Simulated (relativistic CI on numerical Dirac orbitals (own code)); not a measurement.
Method of calculation: Dirac-Coulomb-Breit CI, orbitals from a KLI potential per configuration, model QED (radiative potential, 1s self-energy scaled to tabulated hydrogen-like ionisation energies), unscaled Slater integrals (own radial code, finite nucleus).

The strongest absorption lines from the ground level of an ion, among the configurations computed and to levels below about 381 eV (vacuum wavelength in Å, gf): 32.811 (0.00074), 32.844 (0.0033), 32.896 (0.00083), 32.916 (0.00092), 32.939 (0.00049), 33.086 (0.00039), 33.608 (0.00041), 36.296 (3).

**Question.** Which ion is it?
A. Th XXX
B. Th XXXII
C. Cm XXXVIII
D. Th XXXIV

**Answer.** B. Th XXXII has 59 electrons and the ground level 4s2 4p6 4d10 4f13 2F°_7/2; the strongest line goes to 4s2 4p6 4d9 4f14 2D_5/2. The pattern of lines fixes the number of electrons, and along that sequence the line energies rise steadily with the charge (about as its square where n changes within one kind of shell, about linearly where n is kept but much faster in heavy ions where fine structure, which grows about as Z⁴, sets the gap, and irregularly where shells cross), which fixes Z. Configurations outside the model, such as inner-shell arrays, can give stronger lines. At this charge energies of transitions that change n are usually good to better than 1 %, and those within a shell (Δn = 0) to a few per cent.

LS names give the leading component of a level, which can be under half, so a name can repeat, a term be missing and a line seem to break the LS rules.

The run behind this needed 1.9 s on one thread (processor not recorded).
